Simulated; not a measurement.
The gallium ion Ga+, 30 electrons, occupied as [Ar] 3d10 4s2 (the NIST ground configuration). Method: Dirac Kohn-Sham, exchange-only LDA, spin-unpolarised, spherical densities, finite nucleus; Fermi nuclear charge, rms radius 3.9973 fm; computed with a radial shooting solver on a logarithmic mesh with Libxc functionals.

Unscreened Slater integrals over Kohn-Sham orbitals (hartree). Large and small components are both included. Empty in this configuration: 4p1/2.

\begin{tabular}{lr}
integral & value \\ \hline
F0(4s1/2,4s1/2) & 0.40515 \\
F0(4s1/2,3d5/2) & 0.51694 \\
G2(4s1/2,3d5/2) & 0.054515 \\
F0(4s1/2,3d3/2) & 0.51737 \\
G2(4s1/2,3d3/2) & 0.053631 \\
F0(4s1/2,3p3/2) & 0.52545 \\
G1(4s1/2,3p3/2) & 0.029698 \\
F0(4s1/2,4p1/2) & 0.35173 \\
G1(4s1/2,4p1/2) & 0.22436 \\
F0(3d5/2,3d5/2) & 1.1488 \\
F2(3d5/2,3d5/2) & 0.52603 \\
F4(3d5/2,3d5/2) & 0.32623 \\
F0(3d5/2,3d3/2) & 1.1531 \\
F2(3d5/2,3d3/2) & 0.52809 \\
G2(3d5/2,3d3/2) & 0.52740 \\
G4(3d5/2,3d3/2) & 0.32713 \\
F0(3d5/2,3p3/2) & 1.2257 \\
F2(3d5/2,3p3/2) & 0.57413 \\
G1(3d5/2,3p3/2) & 0.70633 \\
G3(3d5/2,3p3/2) & 0.42875 \\
F0(3d5/2,4p1/2) & 0.41408 \\
G3(3d5/2,4p1/2) & 0.026230 \\
F0(3d3/2,3d3/2) & 1.1575 \\
F2(3d3/2,3d3/2) & 0.53020 \\
F0(3d3/2,3p3/2) & 1.2305 \\
F2(3d3/2,3p3/2) & 0.57647 \\
G1(3d3/2,3p3/2) & 0.70855 \\
G3(3d3/2,3p3/2) & 0.43022 \\
F0(3d3/2,4p1/2) & 0.41431 \\
G1(3d3/2,4p1/2) & 0.031613 \\
F0(3p3/2,3p3/2) & 1.3226 \\
F2(3p3/2,3p3/2) & 0.65843 \\
F0(3p3/2,4p1/2) & 0.41864 \\
G2(3p3/2,4p1/2) & 0.016337 \\
F0(4p1/2,4p1/2) & 0.31580 \\
\end{tabular}

Run time: the run behind this needed 0.08 s on one thread (processor not recorded).
